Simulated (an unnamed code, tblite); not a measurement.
Forces on Cu(AsMe3)(CN) (C4H9AsCuN) at its r2SCAN-D4/def2-SVP geometry. Total charge 0; singlet.

The xTB rows come from tblite.

GFN1-xTB (tblite), largest force 2.25 eV/Å:

```xyz
16
positions Å, forces eV/Å
Cu    2.147   -0.726   -0.320   -0.530    0.180    0.076
As    0.012   -0.003   -0.004    0.209   -0.071   -0.032
C    -0.562    1.525   -1.064   -0.076    0.140   -0.087
C    -1.408   -1.283   -0.374   -0.149   -0.100   -0.028
C    -0.453    0.579    1.794   -0.067    0.059    0.157
H    -1.605    1.786   -0.829    0.381    0.028   -0.192
H    -0.475    1.281   -2.132   -0.110    0.222    0.345
H     0.090    2.383   -0.848   -0.332   -0.211   -0.159
H    -1.344   -1.603   -1.424   -0.164    0.041    0.390
H    -1.278   -2.165    0.269   -0.190    0.261   -0.275
H    -2.393   -0.830   -0.185    0.282   -0.302   -0.111
H    -0.298   -0.253    2.497   -0.129    0.381   -0.135
H     0.203    1.410    2.088   -0.325   -0.271    0.025
H    -1.503    0.905    1.834    0.394   -0.083    0.144
C     3.885   -1.316   -0.572    2.108   -0.716   -0.304
N     4.984   -1.689   -0.730   -1.301    0.442    0.187
```

GFN2-xTB (tblite), largest force 2.11 eV/Å:

```
Cu 0.087 -0.029 -0.013
As -0.115 0.039 0.017
C -0.061 0.160 -0.110
C -0.149 -0.133 -0.039
C -0.049 0.060 0.186
H 0.249 -0.025 -0.087
H -0.048 0.109 0.220
H -0.182 -0.152 -0.083
H -0.069 0.038 0.238
H -0.085 0.171 -0.162
H 0.211 -0.148 -0.057
H -0.061 0.218 -0.107
H -0.179 -0.175 -0.011
H 0.253 -0.067 0.038
C 1.981 -0.673 -0.286
N -1.783 0.606 0.257
```

PBE0-D4/def2-TZVP (unnamed code), largest force 1.77 eV/Å:

```
Cu 0.021 -0.007 -0.004
As -0.489 0.165 0.073
C -0.027 0.190 -0.151
C -0.143 -0.191 -0.058
C -0.014 0.062 0.236
H 0.304 -0.092 -0.054
H -0.027 0.061 0.310
H -0.187 -0.251 -0.052
H -0.014 0.102 0.300
H -0.033 0.260 -0.178
H 0.297 -0.114 -0.049
H -0.047 0.233 -0.210
H -0.189 -0.236 -0.095
H 0.305 -0.100 -0.032
C 1.661 -0.564 -0.240
N -1.416 0.481 0.204
```

Wall times with 16 atoms in the input: PBE0-D4/def2-TZVP single point in the unnamed code, 3.7 s on one NVIDIA H100 GPU, with 2 threads of AMD EPYC 7R13. Each time covers all that its run computed. The hosts and some GPUs were shared with other jobs. The unnamed code was a development build.
